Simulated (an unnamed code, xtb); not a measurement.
PBE against CCSD(T) for GeH4, multiplicity 1. Each level is taken at its own relaxed geometries (xtb for GFN1-xTB, GFN2-xTB; the unnamed code for the rest; where no basis is named, def2-TZVP; correlated levels with the program's default frozen cores; DFT functionals carry a dispersion term only where D3 is named; B3LYP without a tag has the VWN-RPA local term).

The structure compared is the lowest at CCSD(T) among those that both levels reach and that pass the checks made (modes over 15 cm⁻¹, clear bonding, no singlet with degenerate open orbitals and, where defined, T1 under 0.022 for singlets or 0.03 for open shells and <S²> within 0.1 of the pure value). Its geometry at CCSD(T):

```xyz
5

Ge     0.0000     0.0000     0.0000
H     -0.4424    -0.7663     1.2514
H     -0.4424    -0.7663    -1.2514
H      1.5262     0.1406     0.0000
H     -0.6414     1.3920     0.0000
```
Charge 0, spin multiplicity 1.

```tsv
quantity	GFN1-xTB	GFN2-xTB	BLYP/6-31G*	B3LYP/6-31G*	PBE	r2SCAN	MP2	CCSD(T)	PBE − CCSD(T)
mean Ge–H bond (Å)	1.492	1.483	1.553	1.542	1.544	1.530	1.525	1.533	+0.011
highest mode (cm⁻¹)	2192	2167	2073	2138	2112	2177	2245	2198	-86
harmonic zero-point energy (kcal/mol)	18.14	18.13	17.74	18.32	17.98	18.60	19.21	18.78	-0.80
```

The ab initio and DFT runs are restricted. Only some starts were tried; other isomers or loose complexes may lie lower. Modes are matched by rank, not by symmetry. 

CCSD(T) is a level with limits of its own, so these are differences from it and not errors. Atoms up to krypton are treated without relativity. Differences are taken before rounding.
Bonds are judged by distance (1.2 times the sum of covalent radii, 1.32 for bridging hydrogen, 1.5 where pieces are held stiffly; atoms across a flat four-ring of two O, N, S or halogen bridges, and doubly bridged s-block atoms, are not joined).
